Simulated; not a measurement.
Reactions of CH$_{8}$BGaSi (`C[B]([SiH3])[GaH2]`).

Computed with an electronic-structure code on PBE0-D4/def2-TZVP structures; ΔE is electronic, products minus reactants. CCSD(T)/CBS adds triple-zeta CCSD(T) − MP2 to the extrapolated MP2 energy (def2 sets, frozen cores). This one scheme is used for every species. def2 core potentials past Kr. For Ga, Sb outer-core shells are correlated without core-valence functions, which leaves a few kJ/mol of doubt a bond. Scalar relativity is left out up to krypton. Each species was taken in one conformer, which may not be the lowest.

(1) Order these by ΔE at CCSD(T)/CBS, lowest first. (Estimate.)
A. `C[B]([SiH3])[GaH2]` + `[NH2][SbH][OH]` → `[OH][SbH][NH][SiH3]` + `C[BH][GaH2]`
B. `C[B]([SiH3])[GaH2]` + `CC[SiH2]F` → `CC([SiH3])[SiH2]F` + `C[BH][GaH2]`
C. `C[B]([SiH3])[GaH2]` + H–F → `[F][GaH2]` + `CB[SiH3]`
D. `C[B]([SiH3])[GaH2]` + `BF` → `C[B]([GaH2])BF` + SiH₄
E. `C[B]([SiH3])[GaH2]` + CH₃NH₂ → `CNB(C)[SiH3]` + `[GaH3]`
F. `C[B]([SiH3])[GaH2]` + `N[SiH](N)O` → `N[SiH](O)N[SiH3]` + `C[BH][GaH2]`
G. `C[B]([SiH3])[GaH2]` + `NCF` → `CNCF` + `[SiH3][BH][GaH2]`
H. `C[B]([SiH3])[GaH2]` + H₂ → `C[BH][GaH2]` + SiH₄

Largest T1 diagnostic: 0.015, for `[SiH3][BH][GaH2]`.

Answers

(1) E (-152.8 kJ/mol), C (-98.9 kJ/mol), A (-71.4 kJ/mol), F (-62.0 kJ/mol), H (-29.0 kJ/mol), B (-8.9 kJ/mol), D (+1.4 kJ/mol), G (+72.0 kJ/mol).

Wall times of runs on species here: PBE0-D4/def2-TZVP vibrational analysis (19 runs), 0.15 s to 4.3 min each. They ran on 2 to 4 threads of various AMD EPYC and Arm Neoverse processors (where recorded), plus one NVIDIA H100 GPU for one of the runs. Some shared hosts and GPUs; development build.
